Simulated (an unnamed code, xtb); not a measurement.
GFN2-xTB against PBE0-D3(BJ) for C3H5BN (charge +1), multiplicity 1. Each level is taken at its own relaxed geometries (xtb for GFN2-xTB; the unnamed code for the rest; where no basis is named, def2-TZVP; DFT functionals carry a dispersion term only where D3 is named).

The structure compared is the lowest at PBE0-D3(BJ) among those that both levels reach and that pass the checks made (modes over 15 cm⁻¹, clear bonding, no singlet with degenerate open orbitals and, where defined, T1 under 0.022 for singlets or 0.03 for open shells and <S²> within 0.1 of the pure value). Its geometry at PBE0-D3(BJ):

```xyz
10

B      1.1828     0.4911     0.0372
N      0.7605    -0.9513    -0.0196
C     -0.5375    -1.0017    -0.0435
C     -1.1615     0.3254    -0.0089
C     -0.2009     1.2596     0.0395
H      2.3120     0.8300     0.0686
H      1.3354    -1.7836    -0.0380
H     -1.0714    -1.9486    -0.0849
H     -2.2355     0.4540    -0.0230
H     -0.3838     2.3251     0.0727
```
Charge +1, spin multiplicity 1.

```csv
quantity,GFN2-xTB,PBE0-D3(BJ),GFN2-xTB − PBE0-D3(BJ)
B1=CC[NH+]=C1 (Cs) above B1C=CC=[NH+]1 (Cs) (kcal/mol),27.5,46.3,-18.8
[H]/B=C/C=[N+]=C (Cs) above B1C=CC=[NH+]1 (Cs) (kcal/mol),26.4,50.5,-24.1
B[NH+]=c1cc1 (Cs) above B1C=CC=[NH+]1 (Cs) (kcal/mol),17.3,25.9,-8.6
mean B–H bond (Å),1.158,1.179,-0.021
mean C–B bond (Å),1.593,1.583,+0.010
shortest C–C bond (Å),1.349,1.341,+0.008
longest C–C bond (Å),1.448,1.467,-0.018
mean C–H bond (Å),1.079,1.084,-0.005
mean N–B bond (Å),1.486,1.504,-0.018
mean N–C bond (Å),1.302,1.299,+0.003
mean N–H bond (Å),1.014,1.012,+0.003
highest mode (cm⁻¹),3384,3606,-222
```

Energy differences are electronic, without zero-point terms. The ab initio and DFT runs are restricted. Only some starts were tried; other isomers or loose complexes may lie lower. Modes are matched by rank, not by symmetry. 

PBE0-D3(BJ) is itself an approximate functional, so these are differences between two approximations. Differences are taken before rounding.
Bonds are judged by distance (1.2 times the sum of covalent radii, 1.32 for bridging hydrogen, 1.5 where pieces are held stiffly; atoms across a flat four-ring of two O, N, S or halogen bridges, and doubly bridged s-block atoms, are not joined).
